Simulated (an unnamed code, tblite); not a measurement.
Removing and adding an electron: Mg(CCH)2 (C4H2Mg). Total charge 0; singlet. Geometry: PBE-D4/def2-SVP. The unnamed code, gas phase; energy differences of separate SCF runs; the oxidised species was run as a doublet alone; the reduced species was run as a doublet alone.

Cartesian coordinates in Å:
```
Mg 0.001 -0.005 -0.004
C 1.813 0.766 -0.480
C 2.918 1.241 -0.770
H 3.885 1.656 -1.024
C -1.812 -0.771 0.476
C -2.918 -1.239 0.772
H -3.888 -1.647 1.030
```

The xTB rows come from tblite. Correlated methods freeze 5 core orbitals; core or outer-core shells of Mg are correlated, in sets that lack core-valence functions. HOMO above LUMO, or a gap near zero within one spin, warns that the state may not be the lowest or that an electron is smeared out.

| level | −HOMO (eV) | vertical IE (eV) | −LUMO (eV) | vertical EA (eV) | HOMO–LUMO gap (eV) | IE − EA (eV) | remarks |
| --- | --- | --- | --- | --- | --- | --- | --- |
| GFN1-xTB | 12.04 | 15.00 | 7.07 | 3.98 | 4.97 | 11.02 | – |
| GFN2-xTB | 10.27 | 13.55 | 6.78 | 3.85 | 3.49 | 9.70 | – |
| HF/def2-TZVPP | – | 8.66 | – | – | – | – | – |
| PBE-D4/def2-TZVP | 6.53 | 9.20 | 1.55 | – | 4.98 | – | gap within one spin near zero (+1 doublet) |
| PBE-D4/def2-TZVPD | 6.55 | – | 1.58 | -0.20 | 4.97 | – | HOMO above zero (-1 doublet) |
| r2SCAN-D4/def2-TZVP | 6.73 | 9.23 | 1.22 | – | 5.51 | – | gap within one spin near zero (+1 doublet) |
| r2SCAN-D4/def2-TZVPD | 6.74 | – | 1.24 | -0.25 | 5.50 | – | HOMO above zero (-1 doublet) |
| PBE0-D4/def2-TZVP | 7.69 | 9.52 | 0.80 | – | 6.89 | – | – |
| PBE0-D4/def2-TZVPD | 7.70 | – | 0.85 | -0.30 | 6.85 | – | HOMO above zero (-1 doublet) |
| MP2/def2-TZVPP | – | 10.49 | – | – | – | – | – |
| CCSD/def2-TZVPP | – | 10.09 | – | – | – | – | – |
| CCSD(T)/def2-TZVPP | – | 10.25 | – | – | – | – | – |

   A HOMO above zero means that the electron is unbound at that level or that self-interaction error raises the level; the energy of removing that electron tells which. Raw xTB energy differences between charge states are shifted by several eV; the methods need an empirical correction for them. A negative affinity means that the extra electron isn't bound; its size then hangs on the basis.

Cost (inputs of 7 atoms), wall time on AMD EPYC 7R43: PBE-D4/def2-TZVP single point in the unnamed code (2 runs), 0.9 to 7.5 s each on 4 threads; PBE0-D4/def2-TZVPD single point in the unnamed code (2 runs), 1.9 to 14 s each on 4 threads; CCSD(T)/def2-TZVPP single point in the unnamed code (2 runs), 29 s to 6.5 min each on 4 threads. Each time covers all that its run computed. The hosts were shared with other jobs. The unnamed code was a development build.
